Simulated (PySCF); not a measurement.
**Ionisation energy along the 18-electron series**

Calculated with PySCF 2.14 and a two-component X2C-1e Hamiltonian (Gaussian nucleus, no Breit or QED terms), each ion in its own even-tempered basis scaled to its charge; GMP2 freezes 1s2 and drops the highest virtual spinors. Values in eV. NIST values: (m) measured, (s) semi-empirical, (t) theoretical.

```json
{"ion": "At⁶⁷⁺", "configuration": "[Ar]", "GHF (spin-free)": "8230.5", "GMP2 (spin-free)": "8231.5", "GHF (screened spin-orbit)": "8037.8", "GMP2 (screened spin-orbit)": "8038.9", "NIST": "8030 ± 40 (t)"}
{"ion": "Rn⁶⁸⁺", "configuration": "[Ar]", "GHF (spin-free)": "8471.3", "GMP2 (spin-free)": "8472.4", "GHF (screened spin-orbit)": "8268.1", "GMP2 (screened spin-orbit)": "8269.3", "NIST": "8260 ± 50 (t)"}
{"ion": "Fr⁶⁹⁺", "configuration": "[Ar]", "GHF (spin-free)": "8716.0", "GMP2 (spin-free)": "8717.2", "GHF (screened spin-orbit)": "8501.8", "GMP2 (screened spin-orbit)": "8503.1", "NIST": "8500 ± 50 (t)"}
```

Between Z = 85 and Z = 87 the GMP2 (screened spin-orbit) value grows as Z to the power 2.41.
